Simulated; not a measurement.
Species: Cf4+. Configuration: [Xe] 4f14 5d10 5f8 6s1.75 6p6 6f0.25 (fractional occupations, a model configuration). Calculated with a radial shooting solver on a logarithmic mesh with Libxc functionals: scalar-relativistic Kohn-Sham, PW91, spin-polarised, spherical densities, finite nucleus; open shells are filled with parallel spins first (spin-orbit coupling, left out, can overturn this in heavy ions); Fermi nuclear charge, rms radius 5.84 fm (estimated from 0.836 A^(1/3) + 0.57 fm).

Normalised radial functions P(r) = r R(r), r in bohr:

| r | 6s down | 5f up | 5f down |
|---|---|---|---|
| 0.0005102 | 0.0564 | 0.0000 | 0.0000 |
| 0.0007027 | 0.0691 | 0.0000 | 0.0000 |
| 0.0009677 | 0.0837 | 0.0000 | 0.0000 |
| 0.001333 | 0.1000 | 0.0000 | 0.0000 |
| 0.001835 | 0.1171 | 0.0000 | 0.0000 |
| 0.002527 | 0.1331 | 0.0000 | 0.0000 |
| 0.00348 | 0.1448 | 0.0000 | 0.0000 |
| 0.004793 | 0.1472 | 0.0000 | 0.0000 |
| 0.006653 | 0.1325 | 0.0000 | 0.0000 |
| 0.009163 | 0.0928 | 0.0002 | 0.0002 |
| 0.01262 | 0.0222 | 0.0005 | 0.0005 |
| 0.01738 | -0.0751 | 0.0015 | 0.0015 |
| 0.02393 | -0.1734 | 0.0044 | 0.0044 |
| 0.03295 | -0.2180 | 0.0125 | 0.0125 |
| 0.04538 | -0.1416 | 0.0334 | 0.0332 |
| 0.0625 | 0.0690 | 0.0814 | 0.0808 |
| 0.08607 | 0.2798 | 0.1765 | 0.1752 |
| 0.1185 | 0.2340 | 0.3276 | 0.3252 |
| 0.1632 | -0.1436 | 0.4926 | 0.4889 |
| 0.2248 | -0.4219 | 0.5443 | 0.5398 |
| 0.3096 | -0.0773 | 0.3234 | 0.3196 |
| 0.4263 | 0.5306 | -0.1904 | -0.1915 |
| 0.5871 | 0.4010 | -0.7610 | -0.7562 |
| 0.8085 | -0.4930 | -1.0460 | -1.0341 |
| 1.122 | -1.0721 | -0.9280 | -0.9194 |
| 1.546 | -0.8366 | -0.5966 | -0.6052 |
| 2.128 | -0.3405 | -0.2780 | -0.2957 |
| 2.931 | -0.0695 | -0.0874 | -0.1002 |
| 4.036 | -0.0060 | -0.0160 | -0.0202 |
| 5.559 | -0.0002 | -0.0014 | -0.0018 |
| 7.655 | 0.0000 | 0.0000 | -0.0001 |
| 10.54 | 0.0000 | 0.0000 | 0.0000 |

6s down: eigenvalue -99.872 eV, 5 radial nodes at r = 0.0137, 0.0571, 0.147, 0.322, 0.686 bohr, <r> = 1.27 bohr, 90 % of the charge inside 1.80 bohr. 5f up: eigenvalue -52.749 eV, 1 radial node at r = 0.384 bohr, <r> = 1.07 bohr, 90 % of the charge inside 1.66 bohr. 5f down: eigenvalue -48.755 eV, 1 radial node at r = 0.384 bohr, <r> = 1.08 bohr, 90 % of the charge inside 1.70 bohr.

Run time: the run behind this took 0.34 s of wall time on one thread of Arm Neoverse V2. The host was shared with other jobs, which can slow a run.
